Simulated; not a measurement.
# Match the barriers

Saddle point of C₂H₁₁NSi, closed shell (C₂H₉NSi (CN(C)[SiH3]) + H₂ → C₂H₇N (CNC) + SiH₄; bonds formed: Si1–H9, N2–H8; bonds broken: Si1–N2, H8–H9), PBE0-D4/def2-TZVP structure:

```
15
angstrom
Si 0.7778 1.1939 0.6545
N -0.0198 -0.3486 -0.0336
C 0.1260 -0.5202 -1.4717
C -1.3558 -0.6218 0.4753
H -0.1927 2.1347 -0.0365
H 0.5386 1.4855 2.0881
H 2.0796 1.5893 0.0660
H 0.8977 -0.7604 0.6441
H 1.7321 -0.3551 1.3024
H -0.2595 -1.4969 -1.7753
H -0.4111 0.2581 -2.0224
H 1.1848 -0.4674 -1.7337
H -1.7022 -1.5957 0.1204
H -2.0684 0.1444 0.1555
H -1.3272 -0.6396 1.5667
```

Computed with an electronic-structure code (basis: def2-TZVPP, with def2-QZVPP for the basis limit); correlated methods freeze the cores. Extrapolation: Hartree–Fock as exp(−7.88 √X), correlation as X^−2.97. Four methods, as single points on the PBE0-D4 structures, gave these electronic barriers from the start structure: 36.60, 39.36, 44.77, 56.85 kcal/mol.

(1) The methods were, in alphabetical order, CCSD(T), HF, PBE-D4, PBE0-D4. Which gave which? (A judgement: the text doesn't fix the answer.)

T1 diagnostic: at most 0.012.

## Answers

(1) By the calculation: PBE-D4 36.60; PBE0-D4 39.36; CCSD(T) 44.77; HF 56.85 kcal/mol. For comparison, CCSD(T) at an estimated basis limit (MP2 extrapolated from triple and quadruple zeta, plus CCSD(T) − MP2 in triple zeta) gives 44.68 kcal/mol.

For scale, one of the runs: CCSD(T)/def2-TZVPP, 289 basis functions, launched by `dft run in.yaml --threads 8 --pin off --events-out ev --progress --plain --max-ram 19148MiB`. Time: 2 min of wall clock on 8 CPU threads of an Arm Neoverse V1; the host was shared. Peak host memory: 9 GiB.
